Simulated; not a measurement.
Values are calculated unless marked as measured or tabulated.
All-electron atom: Sg IV in [Rn] 5f14 6d3.

Code: a radial shooting solver on a logarithmic mesh with Libxc functionals. Model: Dirac Kohn-Sham, Slater X-alpha with alpha = 0.955, spin-unpolarised, spherical densities, finite nucleus; open shells fill j = l - 1/2 first; Fermi nuclear charge, rms radius 5.97 fm (estimated from 0.836 A^(1/3) + 0.57 fm).

Energy parts (eV):
part                   energy
total             -1114898.34
kinetic            1503689.62
electron-nucleus  -2998869.80
Hartree             403698.24
exchange            -23416.39

Orbitals (lengths in bohr, moments of r in powers of bohr; r(90%) holds 90 % of the orbital's charge):
orbital,occ.,eigenvalue (eV),r(90%),small-component weight
1s1/2,2,-165638.7,0.0205,1.79e-01
2s1/2,2,-32887.57,0.0716,4.37e-02
2p1/2,2,-31992.52,0.0609,4.42e-02
2p3/2,4,-23961.65,0.0773,3.47e-02
3s1/2,2,-8714.846,0.174,1.53e-02
3p1/2,2,-8278.369,0.166,1.54e-02
3p3/2,4,-6357.031,0.196,1.25e-02
3d3/2,4,-5662.334,0.174,1.24e-02
3d5/2,6,-5310.894,0.182,1.18e-02
4s1/2,2,-2436.650,0.361,5.88e-03
4p1/2,2,-2225.741,0.359,5.80e-03
4p3/2,4,-1688.376,0.416,4.71e-03
4d3/2,4,-1354.836,0.414,4.49e-03
4d5/2,6,-1262.783,0.429,4.26e-03
4f5/2,6,-822.4742,0.414,3.91e-03
4f7/2,8,-795.8566,0.422,3.81e-03
5s1/2,2,-617.4417,0.709,2.15e-03
5p1/2,2,-525.7945,0.730,2.05e-03
5p3/2,4,-378.3575,0.847,1.61e-03
5d3/2,4,-243.4691,0.926,1.38e-03
5d5/2,6,-221.8846,0.965,1.28e-03
6s1/2,2,-124.0061,1.51,5.73e-04
6p1/2,2,-93.7161,1.66,4.86e-04
5f5/2,6,-67.1029,1.27,8.39e-04
6p3/2,4,-66.9975,2.00,3.34e-04
5f7/2,8,-63.1588,1.31,8.02e-04
6d3/2,3,-33.2444,2.71,1.85e-04
6d5/2,0,-31.0934,2.84,1.67e-04

The highest occupied level is 6d3/2 at -33.244 eV. Summed over all electrons, <r^2> = 48.24 bohr^2, which gives a Langevin (diamagnetic) susceptibility term of -38.2 x 10^-6 cm^3/mol.

The calculation behind this took 0.26 s of wall time on one thread (processor not recorded).
